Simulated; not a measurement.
Species: Nd4+. Configuration: [Xe] 4f2.

Calculated with a radial shooting solver on a logarithmic mesh with Libxc functionals: Dirac Kohn-Sham, PBE, spin-unpolarised, spherical densities, finite nucleus; open shells are shared between the two j in proportion to 2j + 1; Fermi nuclear charge, rms radius 4.9123 fm.

Energy parts (hartree):
total: -9626.4457
kinetic: 10381.1111
electron-nucleus: -23416.5149
Hartree: 3630.2876
exchange-correlation: -221.3294

Orbitals (lengths in bohr, moments of r in powers of bohr; <r^-3> diverges for s and p1/2; r(90%) holds 90 % of the orbital's charge):
orbital      occ.  eigenvalue (hartree)      <r^4>  r(90%)      <r>  <r^-3>
1s1/2           2             -1595.205  1.527e-06  0.0426  0.02363       -
2s1/2           2             -259.5068  0.0002481   0.156   0.1005       -
2p1/2           2             -245.6110  0.0001552   0.139  0.08423       -
2p3/2           4             -226.5034  0.0001968   0.147  0.09064    7949
3s1/2           2             -57.86030   0.009931   0.391   0.2660       -
3p1/2           2             -51.92548   0.009168   0.384   0.2557       -
3p3/2           4             -48.11228    0.01096   0.402   0.2681    1632
3d3/2           4             -37.77319   0.008223   0.375   0.2395   269.9
3d5/2           6             -36.94952   0.008692   0.380   0.2434   243.7
4s1/2           2             -13.02933     0.2472   0.868   0.6048       -
4p1/2           2             -10.78254     0.2854   0.902   0.6203       -
4p3/2           4              -9.94411     0.3388   0.941   0.6477   360.3
4d3/2           4              -6.24277     0.4964    1.04   0.6921   50.27
4d5/2           6              -6.09254     0.5240    1.05   0.7016   44.93
5s1/2           2              -3.04810      6.869    1.99    1.399       -
5p1/2           2              -2.39455      10.20    2.20    1.533       -
5p3/2           4              -2.25622      12.08    2.30    1.600   59.37
4f5/2    0.857143              -1.83829      2.250    1.49   0.8968   6.218
4f7/2     1.14286              -1.81933      2.323    1.50   0.9038   6.053
5d3/2           0              -1.33955      34.05    3.00    2.041   5.798
5d5/2           0              -1.32239      35.64    3.03    2.065   5.191
6s1/2           0              -1.11365      136.6    4.20    2.999       -

The highest occupied level is 4f7/2 at -49.507 eV. The electron density at the nucleus is 4.537e+05 e/bohr^3. The density falls to 0.001 e/bohr^3 at r = 3.23 bohr.

Run time: the calculation behind this needed 0.2 s of wall time on one thread (processor not recorded).
